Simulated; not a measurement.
Reactions of `[AlH2][NH][SiH2]Cl`.

Calculated with an electronic-structure code (gas phase, PBE0-D4/def2-TZVP geometries, no zero-point term in ΔE). CBS: MP2 limit from def2 TZ/QZ plus the TZ coupled-cluster correction, frozen cores. This one scheme is used for every species. Functionals use def2-TZVPP. For Ge, Se outer-core shells are correlated without core-valence functions, which leaves a few kJ/mol of doubt a bond. Scalar relativity is left out up to krypton. One conformer a species, not always the lowest. Close contacts that the SMILES don't draw, and that count in the energies: Cl···B 2.22 Å in `B[SiH2]CCl`; H···Al 1.95 Å in `CB[NH][AlH2]`.

| reaction | CCSD(T)/CBS(def2) (kJ/mol) |
| --- | --- |
| `[AlH2][NH][SiH2]Cl` + `[CH3][GeH]([F])[SiH3]` → `[F][GeH]([AlH2])[SiH3]` + `CN[SiH2]Cl` | ? |
| `[AlH2][NH][SiH2]Cl` + `CC=N` → `C/C=N\[SiH2]Cl` + `[NH2][AlH2]` | 24 |
| `[AlH2][NH][SiH2]Cl` + `B[CH](C)[GeH3]` → `C[CH]([AlH2])[GeH3]` + `BN[SiH2]Cl` | 0 |
| `[AlH2][NH][SiH2]Cl` + `B[SiH2]C[SiH3]` → `[AlH2][NH][SiH2][SiH3]` + `B[SiH2]CCl` | 192 |
| `[AlH2][NH][SiH2]Cl` + `CB[SiH](C)F` → `C[SiH](F)[SiH2]Cl` + `CB[NH][AlH2]` | -65 |
| `[AlH2][NH][SiH2]Cl` + `B[SiH2]OC` → `CO[SiH2][SiH2]Cl` + `B[NH][AlH2]` | -74 |
| `[AlH2][NH][SiH2]Cl` + `F[Si](S)(Cl)Cl` → `F[Si](Cl)(Cl)S[SiH2]Cl` + `[NH2][AlH2]` | 5 |
| `[AlH2][NH][SiH2]Cl` + `C[Se]C(O)F` → `[CH3][AlH][NH][SiH2]Cl` + `OC(F)[SeH]` | -52 |
| `[AlH2][NH][SiH2]Cl` + `C[Se]B(C)F` → `C[SiH2][NH][AlH2]` + `C[Se]B(F)Cl` | ? |
| `[AlH2][NH][SiH2]Cl` + CH₃OH → `CO[SiH2]Cl` + `[NH2][AlH2]` | ? |

Problem. Fill in the missing values. (Estimate.)

Solution. The program gave: `[AlH2][NH][SiH2]Cl` + `[CH3][GeH]([F])[SiH3]` → `[F][GeH]([AlH2])[SiH3]` + `CN[SiH2]Cl`: +160.9 kJ/mol; `[AlH2][NH][SiH2]Cl` + `C[Se]B(C)F` → `C[SiH2][NH][AlH2]` + `C[Se]B(F)Cl`: +32.9 kJ/mol; `[AlH2][NH][SiH2]Cl` + CH₃OH → `CO[SiH2]Cl` + `[NH2][AlH2]`: -35.0 kJ/mol.

Largest T1 diagnostic: 0.013, for `[F][GeH]([AlH2])[SiH3]`.

Wall-clock times of runs on species here (6 to 13 atoms): PBE0-D4/def2-TZVPP single point (29 runs), 1.1 to 12 s each on 2 to 4 threads, plus one NVIDIA H100 GPU for one of the runs; PBE0-D4/def2-TZVP vibrational analysis (17 runs), 29 s to 5.5 min each on 2 to 4 threads. They ran on various AMD EPYC, Arm Neoverse and Intel Xeon processors (where recorded). Some hosts and some GPUs were shared, so the times are rough. The program was a development build.
